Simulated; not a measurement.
Species: La I. Configuration: [Xe] 5d1 6s2 (the NIST ground configuration). Calculated with a radial shooting solver on a logarithmic mesh with Libxc functionals: Dirac Kohn-Sham, LDA (Slater exchange, VWN5 correlation), spin-unpolarised, spherical densities, finite nucleus; open shells fill j = l - 1/2 first; Fermi nuclear charge, rms radius 4.855 fm.

Spin-orbit splittings of the eigenvalues, e(l+1/2) - e(l-1/2), with zeta = 2 splitting/(2l+1) and mean radii in bohr:

shell  occ.  splitting (eV)  zeta (eV)  <r> j=l-1/2  <r> j=l+1/2
2p        6           412.6      275.1      0.08994      0.09604
3p        6           80.37      53.58       0.2749       0.2870
3d       10           17.21      6.886       0.2579       0.2617
4p        6           17.23      11.48       0.6748       0.7022
4d       10           2.988      1.195       0.7626       0.7723
5p        6           2.561      1.708        1.748        1.831
5d        1          0.1887    0.07547        2.964        3.032
6p        0          0.1836     0.1224        5.712        5.992

Timing: the run behind this took 0.13 s of wall time on one thread (processor not recorded).
